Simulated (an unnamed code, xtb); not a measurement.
Bond length: GFN2-xTB against PBE0 for 11 species with Si–Si bonds (Å; each level at its own relaxed geometries; xtb for GFN2-xTB; the unnamed code for the rest; where no basis is named, def2-TZVP; DFT functionals carry a dispersion term only where D3 is named).

```json
[
 {"species": "Cl2H2OSi2, Cl[Si@@H]1O[Si@@H]1Cl (Cs), singlet", "quantity": "mean Si–Si bond", "GFN2-xTB": "2.238", "PBE": "2.205", "PBE0": "2.187", "GFN2-xTB − PBE0": "+0.051"},
 {"species": "H6O2Si3 (SMILES O1[SiH2]O[SiH2][SiH2]1), singlet", "quantity": "mean Si–Si bond", "GFN2-xTB": "2.318", "PBE": "2.372", "PBE0": "2.362", "GFN2-xTB − PBE0": "-0.044"},
 {"species": "H6O3Si2 (SMILES O[Si](O)(O)[SiH3]), singlet", "quantity": "mean Si–Si bond", "GFN2-xTB": "2.284", "PBE": "2.349", "PBE0": "2.340", "GFN2-xTB − PBE0": "-0.056"},
 {"species": "Cl2H6Si3 (SMILES [SiH3][Si]([SiH3])(Cl)Cl), singlet", "quantity": "mean Si–Si bond", "GFN2-xTB": "2.340", "PBE": "2.353", "PBE0": "2.343", "GFN2-xTB − PBE0": "-0.003"},
 {"species": "tetrasilane (SMILES [SiH3][SiH2][SiH2][SiH3]), singlet", "quantity": "mean Si–Si bond", "GFN2-xTB": "2.318", "PBE": "2.350", "PBE0": "2.341", "GFN2-xTB − PBE0": "-0.024"},
 {"species": "neopentasilane (SMILES [SiH3][Si]([SiH3])([SiH3])[SiH3]), singlet", "quantity": "mean Si–Si bond", "GFN2-xTB": "2.344", "PBE": "2.351", "PBE0": "2.341", "GFN2-xTB − PBE0": "+0.003"},
 {"species": "trisilane (SMILES [SiH3][SiH2][SiH3]), singlet", "quantity": "mean Si–Si bond", "GFN2-xTB": "2.315", "PBE": "2.349", "PBE0": "2.341", "GFN2-xTB − PBE0": "-0.026"},
 {"species": "H4OSi3, bonds 4 H–Si, 2 O–Si, 2 Si–Si (C1), singlet", "quantity": "mean Si–Si bond", "GFN2-xTB": "2.283", "PBE": "2.320", "PBE0": "2.304", "GFN2-xTB − PBE0": "-0.021"},
 {"species": "H7NSi3 (SMILES N1[SiH2][SiH2][SiH2]1), singlet", "quantity": "mean Si–Si bond", "GFN2-xTB": "2.329", "PBE": "2.358", "PBE0": "2.349", "GFN2-xTB − PBE0": "-0.020"},
 {"species": "H4SSi2, [SiH2]1[SiH2]S1 (C2v), singlet", "quantity": "mean Si–Si bond", "GFN2-xTB": "2.276", "PBE": "2.257", "PBE0": "2.244", "GFN2-xTB − PBE0": "+0.031"},
 {"species": "GeH2Si2, [SiH]1=[Ge]=[SiH]1 (C2v), singlet", "quantity": "mean Si–Si bond", "GFN2-xTB": "2.228", "PBE": "2.146", "PBE0": "2.127", "GFN2-xTB − PBE0": "+0.101"}
]
```

Over these rows GFN2-xTB lies above PBE0 in 4 and below it in 7. Mean signed difference -0.001 Å (median -0.020), mean absolute 0.034 Å. Range: -0.056 (H6O3Si2 (SMILES O[Si](O)(O)[SiH3]), singlet) to +0.101 (GeH2Si2, [SiH]1=[Ge]=[SiH]1 (C2v), singlet); nearest: Cl2H6Si3 (SMILES [SiH3][Si]([SiH3])(Cl)Cl), singlet; neopentasilane (SMILES [SiH3][Si]([SiH3])([SiH3])[SiH3]), singlet.

PBE0 is itself an approximate functional, so these are differences between two approximations. How the rows were picked: each rests on the lowest structure that PBE0 found for a species, here main-group singlets alone whose bonds of this kind lie within 0.06 Å of each other, and only if it has the bonds drawn (isomer and cluster sets apart). 32 such values of this class stand on points that pass the checks (modes over 15 cm⁻¹, clear bonding, no singlet with degenerate open orbitals and, where defined, T1 under 0.022 for singlets or 0.03 for open shells and <S²> within 0.1 of the pure value); species with a large T1 in CCSD(T) are not taken. For 12 of them GFN2-xTB reaches like points (same bonds, angles within 12°, torsions within 30°, angle sums at three-coordinate atoms within 8°) that pass too; the other 20 are left out, so the spread may be understated. These 11, one a species, are a random draw from those not tabulated elsewhere. Differences are taken before rounding.
